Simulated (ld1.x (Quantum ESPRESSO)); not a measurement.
O (Z = 8) PAW: all-electron and pseudo phase curves

| Item | Value |
| --- | --- |
| Element | oxygen (O) |
| Generator | ld1.x (Quantum ESPRESSO) 7.5 |
| Type | PAW |
| Functional | LDA (PZ) |
| Relativity | non-relativistic |
| Frozen core | [He] |
| Valence charge | 6 |
| Reference configuration | 2s1.75 2p4.25 |
| Partial waves | 2s (bound): rcut 0.80, rcutus 0.90 bohr; 2s channel at 2.6 Ry: rcut 0.80, rcutus 0.90 bohr; 2p (bound): rcut 0.85, rcutus 1.15 bohr; 2p channel at 1.15 Ry: rcut 0.85, rcutus 1.15 bohr; 3d channel at 1.24 Ry: rcut 1.00, rcutus 1.20 bohr; 3d channel at 2.5 Ry: rcut 1.00, rcutus 1.20 bohr |
| Local potential | all-electron potential smoothed inside 0.85 bohr (lloc = -2) |
| Core correction | a·sin(br)/r model core inside 0.55 bohr |
| Augmentation charge | BESSEL, radius 0.70 bohr |

The phase is arctan(r·u′/u) with u = r·R(r), unwrapped; energies in Ry, scanned from -4 to 5 Ry. A pole is an energy at which the radial function vanishes at the test radius. The pseudo phase is shifted by a multiple of π to meet the all-electron one at the reference energy, and phase errors are pseudo minus all-electron; the curves can meet again beyond the range given. Levels narrower than the energy grid can be missing from the lists of poles.

| channel | radius (bohr) | reference energy (Ry) | poles, all-electron | poles, pseudo | unbroken range about the reference energy with phases within 0.05 rad | phase error 1 Ry above the reference energy (rad) |
| --- | --- | --- | --- | --- | --- | --- |
| s | 1.30 | -1.75 | 1.65 | 1.65 | the whole range | -0.000 |
| p | 1.30 | -0.68 | 1.97 | 1.98 | the whole range | +0.000 |
| d | 1.30 | 1.24 | none | none | the whole range | -0.000 |

Phases in the d channel:

```csv
E (Ry),all-electron,pseudo
-4.00,1.271,1.271
-3.52,1.260,1.260
-3.04,1.248,1.248
-2.56,1.235,1.235
-2.08,1.220,1.220
-1.60,1.204,1.204
-1.12,1.185,1.185
-0.64,1.164,1.164
-0.16,1.139,1.139
0.32,1.110,1.110
0.80,1.075,1.075
1.28,1.034,1.034
1.76,0.983,0.983
2.24,0.919,0.919
2.72,0.837,0.837
3.20,0.730,0.730
3.68,0.589,0.589
4.16,0.401,0.401
4.64,0.159,0.159
```

Run time: the calculation behind this needed 1 s of wall time on one thread (processor not recorded).
